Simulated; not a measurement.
Basis sets compared for SiH2Me(NHEt) (C3H11NSi). Charge 0, multiplicity 1. Geometry r2SCAN-D4/def2-SVP. The program on 4 threads of Intel Xeon on a shared host; times are rough, and most runs start from earlier orbitals.

```xyz
16

C    -1.356   -0.544   -2.385
C     0.842    0.964    1.024
C     1.441   -0.041    2.006
N     0.420    0.394   -0.246
Si   -1.138   -0.317   -0.538
H    -1.380   -1.649    0.124
H    -2.152    0.626    0.032
H    -2.347   -0.969   -2.614
H    -0.601   -1.239   -2.790
H    -1.258    0.415   -2.918
H     1.200    0.042   -0.797
H     1.570    1.777    0.840
H    -0.036    1.451    1.485
H     0.715   -0.831    2.256
H     1.750    0.450    2.944
H     2.331   -0.530    1.575
```

Binding counts from free atoms (C triplet, N quartet, Si triplet, H doublet) in the same basis, without a counterpoise term.

```tsv
level	functions	energy (Eh)	HOMO (eV)	LUMO (eV)	binding per atom (eV)	wall time
PBE-D4/def2-SVP	129	-464.5971	-5.07	0.56	3.86	0.95 s
PBE0-D4/def2-SVP	129	-464.6621	-6.48	1.43	3.82	1.2 s
```

Problem. Estimate the rows for PBE-D4/def2-TZVP (with forces), PBE0-D4/def2-TZVP.

Solution. 
```
                         level  functions  energy (Eh)  HOMO (eV)  LUMO (eV)  binding per atom (eV)  wall time
PBE-D4/def2-TZVP (with forces)        227    -464.8981      -5.27       0.03                   3.84      2.1 s
             PBE0-D4/def2-TZVP        227    -464.9567      -6.62       0.85                   3.80      2.3 s
```
